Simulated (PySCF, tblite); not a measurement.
Isomers of C9H7NSi. Calculated harmonic vibrations of the isolated species, GFN2-xTB (tblite), most abundant isotopes, no scaling. This tight-binding method is rough: wavenumbers can miss measured ones by several per cent, in bad cases by 10 to 20. Modes of hydrogen on silicon can be 10 to 20 % off. One conformer each.

Electronic energies: PBE0-D3(BJ)/def2-SVP at its own geometries (PySCF, gas phase).

```
                  SMILES  electronic energy, lowest = 0 (kJ/mol)
N#Cc1ccc2c(c1)C=C[SiH2]2                                    30.0
N#Cc1ccc2c(c1)[SiH2]C=C2                                    27.6
  N#Cc1cccc2c1C=C[SiH2]2                                    26.7
  N#CC1=Cc2ccccc2[SiH2]1                                    15.1
  N#Cc1cccc2c1[SiH2]C=C2                                    27.1
  N#C[Si@H]1C=Cc2ccccc21                                     0.0
```

Problem. How do GFN2-xTB zero-point energies change the relative energies?

Solution. 
| SMILES | ZPE (kJ/mol) | of it from modes above 1550 cm⁻¹ | electronic (kJ/mol) | with ZPE, lowest = 0 (kJ/mol) | lowest mode (cm⁻¹) | rings |
| --- | --- | --- | --- | --- | --- | --- |
| N#C[Si@H]1C=Cc2ccccc21 | 332.0 | 166.5 | 0.0 | 0.0 | 55 | 2 |
| N#CC1=Cc2ccccc2[SiH2]1 | 326.5 | 161.5 | 15.1 | 9.6 | 73 | 2 |
| N#Cc1cccc2c1C=C[SiH2]2 | 325.9 | 161.6 | 26.7 | 20.7 | 84 | 2 |
| N#Cc1cccc2c1[SiH2]C=C2 | 325.8 | 161.8 | 27.1 | 21.0 | 87 | 2 |
| N#Cc1ccc2c(c1)[SiH2]C=C2 | 325.7 | 152.3 | 27.6 | 21.3 | 80 | 2 |
| N#Cc1ccc2c(c1)C=C[SiH2]2 | 325.7 | 152.3 | 30.0 | 23.7 | 74 | 2 |

The zero-point energies span 6.3 kJ/mol, from `N#Cc1ccc2c(c1)C=C[SiH2]2` to `N#C[Si@H]1C=Cc2ccccc21`. The order is unchanged.

Problem. And how do the electronic energies of GFN2-xTB itself compare?

Solution. `N#C[Si@H]1C=Cc2ccccc21` 71.8; `N#CC1=Cc2ccccc2[SiH2]1` 0.0; `N#Cc1cccc2c1C=C[SiH2]2` 15.9; `N#Cc1cccc2c1[SiH2]C=C2` 15.4; `N#Cc1ccc2c(c1)[SiH2]C=C2` 16.5; `N#Cc1ccc2c(c1)C=C[SiH2]2` 18.4 kJ/mol, lowest = 0. Against the energies above, taken from the same isomer `N#C[Si@H]1C=Cc2ccccc21`, the largest difference is 86.9 kJ/mol. The two levels were optimised apart and needn't hold the same conformer.

Problem. What do entropy and thermal enthalpy add at 298.15 K and 1 bar (rigid rotor, harmonic oscillator, one conformer each)?

Solution. 
| SMILES | point group | symmetry number | S (J/(mol K)) | H − H(0) (kJ/mol) | ZPE + H − H(0) − TS (kJ/mol) |
| --- | --- | --- | --- | --- | --- |
| N#C[Si@H]1C=Cc2ccccc21 | C1 | 1 | 410.6 | 28.60 | 238.1 |
| N#CC1=Cc2ccccc2[SiH2]1 | Cs | 1 | 403.4 | 28.24 | 234.5 |
| N#Cc1cccc2c1C=C[SiH2]2 | Cs | 1 | 401.9 | 28.15 | 234.2 |
| N#Cc1cccc2c1[SiH2]C=C2 | Cs | 1 | 402.7 | 28.22 | 234.0 |
| N#Cc1ccc2c(c1)[SiH2]C=C2 | Cs | 1 | 402.5 | 28.15 | 233.9 |
| N#Cc1ccc2c(c1)C=C[SiH2]2 | Cs | 1 | 402.4 | 28.16 | 233.9 |

Wall time of the runs with 18 atoms in the input: PBE0-D3(BJ)/def2-SVP geometry optimisation in PySCF (6 runs), 2.2 to 5.7 min each. They ran on one thread of Arm Neoverse N1 or Arm Neoverse V2. Each time covers all that its run computed. The hosts were shared, so the times are rough.
